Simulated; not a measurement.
Consider the ligand exchange at a B–Br bond: `COB(S)Br` + NH₃ → `COB(N)S` + HBr.

Program: an electronic-structure code. Geometries: PBE0-D4/def2-TZVP. ΔE: electronic, gas phase. CCSD(T)/CBS is the MP2 limit (def2-TZVPP, def2-QZVPP) plus CCSD(T) − MP2 in def2-TZVPP, frozen cores. This one scheme is used for every species. DFT in def2-TZVPP. B3LYP here is the variant with VWN-RPA as its local correlation; programs differ in this. For Br outer-core shells are correlated without core-valence functions, which leaves a few kJ/mol of doubt a bond. Scalar relativity is left out up to krypton. One conformer a species, not always the lowest.

`COB(S)Br`:

Z-matrix (Å, degrees):
```
C
O 1 1.418
H 1 1.093 2 110.7
H 1 1.093 2 110.7 3 -121.3
H 1 1.089 2 107.4 3 119.3
B 2 1.338 1 122.1 3 60.7
Br 6 1.928 2 116.9 1 -179.9
S 6 1.812 2 121.7 1 0.0
H 8 1.340 6 95.8 2 180.0
```

NH₃:

Cartesian coordinates in Å:
```
N -0.218 0.165 -0.068
H -0.184 -0.021 0.927
H -0.264 -0.731 -0.537
H 0.667 0.587 -0.322
```

`COB(N)S`:

```xyz
11

C     0.708   -1.360   -0.673
O     0.203   -0.059   -0.810
B    -0.325    0.675    0.213
N    -0.793    1.964   -0.088
S    -0.473    0.107    1.957
H    -0.062   -2.058   -0.329
H     1.055   -1.686   -1.654
H     1.555   -1.393    0.021
H    -1.197    2.584    0.588
H    -0.742    2.331   -1.021
H     0.071   -1.106    1.797
```

HBr:

Cartesian coordinates in Å:
```
Br 0.189 -0.348 -0.590
H -0.189 0.348 0.590
```

| level | ΔE (kJ/mol) | difference from CCSD(T)/CBS |
| --- | --- | --- |
| BLYP-D4 | -17.3 | -5.2 |
| B3LYP-D4 | -19.9 | -7.8 |
| r2SCANh-D4 | -16.7 | -4.6 |
| PBE-QIDH | -14.9 | -2.8 |
| PBE | -14.6 | -2.5 |
| B3LYP | -22.3 | -10.2 |
| BHLYP | -25.9 | -13.8 |
| CAM-B3LYP | -27.3 | -15.2 |
| HF/def2-SVP | -35.5 | -23.4 |
| CCSD/CBS(def2) | -15.3 | -3.2 |
| CCSD(T)/CBS | -12.1 | 0 |

Largest T1 diagnostic among the species: 0.012.

At CCSD(T), def2-SVP lies −13.2 kJ/mol from the extrapolated value and def2-TZVPP −2.5 kJ/mol. Leaving LDA and LC-ωPBE aside and taking each functional with its dispersion term where it has one, the values, not all of them listed here, spread over 13.7 kJ/mol, from CAM-B3LYP-D4 to revPBE-D4. LDA lies −11.1 kJ/mol from PBE without D4. In def2-TZVPP, CCSD(T) changes the Hartree–Fock value by +12.2 kJ/mol (the triples alone add +3.2 kJ/mol) and MP2 changes it by +18.4 kJ/mol.

CCSD(T)/CBS has its own doubt, a few kJ/mol and more with outer-core shells, so smaller differences from it don't rank the levels.

Wall-clock times of runs on species here (2 to 11 atoms): LC-wPBE/def2-TZVPP single point (3 runs), 0.55 to 2.6 s each; PBE0-D4/def2-TZVPP single point (4 runs), 0.46 to 3.6 s each; CAM-B3LYP-D4/def2-TZVPP single point (4 runs), 0.53 to 4.2 s each; r2SCANh-D4/def2-TZVPP single point (4 runs), 0.85 to 5.5 s each; PBE0-D4/def2-TZVP relaxation (4 runs), 2.4 to 54 s each; PBE0-D4/def2-TZVP vibrational analysis (4 runs), 3.5 s to 3 min each. They ran on 2 to 4 threads of AMD EPYC 7R13 or Arm Neoverse V1 (where recorded). Some hosts were shared, so the times are rough. The program was a development build.
